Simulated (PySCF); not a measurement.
B(Cl)(OH)2(NH3) (BClH5NO2), SMILES N.OB(Cl)O (of its parts, which are bonded in the computed structure), neutral, multiplicity 1. Atoms are numbered in the order given.

```xyz
10

B     -0.1389    -0.3972     0.0393
Cl    -0.0587     1.5030     0.2416
O      0.1117    -1.0432     1.2650
H      0.3079    -0.3985     1.9492
O     -1.2117    -0.8757    -0.7276
H     -1.9704    -1.0311    -0.1588
N      1.1376    -0.6611    -0.9741
H      1.3008    -1.6669    -1.0475
H      1.9786    -0.1990    -0.6294
H      0.9128    -0.2912    -1.8985
```
Charge 0, spin multiplicity 1.

Geometry: PBE0-D3(BJ)/def2-SVP. The values are those of a single conformer.

Two levels are set side by side: PBE/pcSseg-1 (PySCF) and PBE0/pcSseg-1 (PySCF). GIAO shifts against BF3 (¹¹B), H2O (¹⁷O), HCl (³⁵Cl), NH3 (¹⁵N), TMS (¹H) at the same level; non-relativistic, no solvent, atoms listed together averaged. Without spin–orbit terms, shifts of atoms bonded to Cl or Br come out too high at both levels. Differences are taken from unrounded values.

| quantity | PBE0 | PBE | PBE minus PBE0 |
|---|---|---|---|
| δ(¹¹B) of B1 (ppm) | -10.1 | -9.5 | 0.6 |
| δ(³⁵Cl) of Cl2 (ppm) | 58.0 | 66.8 | 8.9 |
| δ(¹H) of H4, H6 (ppm) | 1.51 | 1.39 | -0.12 |
| δ(¹⁵N) of N7 (ppm) | 72.8 | 78.2 | 5.3 |

Rough cost on one machine, each run with all the roots and properties that it gave: PBE0 against PBE within a factor of 2.
